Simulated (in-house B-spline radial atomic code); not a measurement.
## Response and correlation of Es LXXII (Es71+)

Closed shell [Ar] 3d10. Computed with an all-electron radial atomic-structure program (B-spline basis): Dirac-Hartree-Fock, relativistic RPA (time-dependent Dirac-Hartree-Fock) for the response and second-order many-body perturbation theory for correlation, no-pair Dirac-Coulomb Hamiltonian, finite nucleus.

Command:
```bash
python run_mb.py task.json out
```
Settings (nuclear radius in fm, box in bohr, cutoff in hartree):
```
basis_form          2
Z                   99
core_configuration  [Ar] 3d10
rms_radius          5.85048
mass_number         252
speed_of_light      137.036
box_radius          1.47
lmax                7
intervals           54
virtual_cutoff      245025.0
```

Time taken, with all properties: 4 s on 1 thread of Intel(R) Xeon(R) Platinum 8259CL CPU @ 2.50GHz, with other jobs on the host.

| multipole (bohr³, bohr⁵, bohr⁷) | uncoupled | coupled RPA |
| --- | --- | --- |
| dipole | 0.00049577 | ? |
| quadrupole | 1.2589e-05 | 1.2827e-05 |
| octupole | 4.7023e-07 | 4.8121e-07 |

Question: What is the coupled dipole polarisability?

Answer: 0.00048825 atomic units, -2 % against the uncoupled value.

Question: Which subshells carry the dipole polarisability?

Answer: 3d5/2 48.0 %, 3d3/2 29.3 %, 3p3/2 17.3 %.

Question: What does the dipole shielding factor come to?

Answer: The dipole shielding factor is 0.283, against the exact N/Z = 28/99 = 0.283 of the non-relativistic theorem.

Dipole polarisability at imaginary frequency:

```
u (Eh)  α(iu) (bohr³)
     0      0.0004882
  30.5      0.0004744
  91.6      0.0003885
   183      0.0002476
   305      0.0001384
   611      4.826e-05
  1220      1.443e-05
  3050       2.59e-06
```

Question: What dispersion coefficients follow for two such ions (the dispersion part alone)?

Answer: C6 = (3/π)∫α(iu)²du = 3.356e-05 hartree·bohr⁶ and C8 = 4.605e-06 hartree·bohr⁸.

Lowest J = 1 odd-parity excitations:

```json
{"energy (eV)": "3593.1", "oscillator strength": "0.216", "leading channel": "3d3/2 → p1/2", "weight": "1.0"}
{"energy (eV)": "3814.1", "oscillator strength": "0.287", "leading channel": "3d5/2 → p3/2", "weight": "0.991"}
{"energy (eV)": "4008.6", "oscillator strength": "0.397", "leading channel": "3p3/2 → s1/2", "weight": "0.984"}
{"energy (eV)": "4084.3", "oscillator strength": "0.0468", "leading channel": "3d3/2 → p3/2", "weight": "0.992"}
{"energy (eV)": "4374.5", "oscillator strength": "0.00478", "leading channel": "3d5/2 → f5/2", "weight": "0.96"}
{"energy (eV)": "4450.6", "oscillator strength": "3.63", "leading channel": "3d5/2 → f7/2", "weight": "0.931"}
{"energy (eV)": "4687.3", "oscillator strength": "4.36", "leading channel": "3d3/2 → f5/2", "weight": "0.973"}
{"energy (eV)": "4897.3", "oscillator strength": "0.116", "leading channel": "3p3/2 → d3/2", "weight": "0.995"}
```

Second-order correlation energy by the highest angular momentum of the excited pair (hartree): s -0.04087, p -0.2552, d -0.5002, f -0.5652, g -0.1875, h -0.08144, i -0.03677, k -0.01859.

Question: What is the second-order correlation energy at the partial-wave limit?

Answer: The listed waves sum to -1.6857 hartree; extrapolating the increments as (l + 1/2)⁻⁴ gives -1.7237 hartree, -1.68 eV per electron.
